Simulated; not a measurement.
`[CH3][SnH]([F])[CH2]Cl` + tert-butylamine → `[CH3][SnH]([F])[NH]C(C)(C)C` + `CCl`  (ligand exchange at the Sn–C bond)

Computed with an electronic-structure code on PBE0-D4/def2-TZVP structures; ΔE is electronic, products minus reactants. CBS: MP2 limit from def2 TZ/QZ plus the TZ coupled-cluster correction, frozen cores. This one scheme is used for every species. Functionals use def2-TZVPP. Elements past krypton have def2 core potentials. For Sn outer-core shells are correlated without core-valence functions, which leaves a few kJ/mol of doubt a bond. Each species was taken in one conformer, which may not be the lowest.

Problem. Is it downhill or uphill in electronic energy at CCSD(T)/CBS, and by how much? (Best estimate.)

Solution. Computed: Downhill: ΔE = -5.9 kcal/mol.

Problem. What do these levels give: PBE-D4, PBE0-D4, ωB97M-V, r2SCAN, PBE0, SCS-MP2/def2-TZVPP, CCSD/def2-TZVPP, CCSD(T)/def2-TZVPP, SCS-MP2/def2-QZVPP, HF/CBS(def2), MP2/CBS(def2), CCSD/CBS(def2)? (An estimate is asked.)

Solution. The calculation gave: PBE-D4 -4.3, PBE0-D4 -4.4, ωB97M-V -4.8, r2SCAN -4.4, PBE0 -3.1, SCS-MP2/def2-TZVPP -5.9, CCSD/def2-TZVPP -5.2, CCSD(T)/def2-TZVPP -5.7, SCS-MP2/def2-QZVPP -6.0, HF/CBS(def2) -4.3, MP2/CBS(def2) -6.3, CCSD/CBS(def2) -5.5 kcal/mol.

Largest T1 diagnostic among the species: 0.012.

In def2-TZVPP, CCSD(T) changes the Hartree–Fock value by −1.6 kcal/mol (the triples alone add −0.4 kcal/mol) and MP2 changes it by −1.9 kcal/mol. The D4 term adds −2.3 kcal/mol with B3LYP and −1.4 kcal/mol with PBE0; it sums over pairs of atoms, weighted by their polarisabilities, and B3LYP, whose exchange is more repulsive, gets the larger term.

B3LYP here is the variant with VWN-RPA as its local correlation; programs differ in this.

Wall-clock times of runs on species here (5 to 22 atoms): PBE-D4/def2-TZVPP single point (4 runs), 1.4 to 6.5 s each on 2 to 6 threads, plus one NVIDIA H100 GPU for one of the runs; PBE0-D4/def2-TZVP vibrational analysis (2 runs), 16 s to 5.1 min each on 2 to 4 threads. The processor was AMD EPYC 7R13 (where recorded). Some hosts and some GPUs were shared, so the times are rough. The program was a development build.
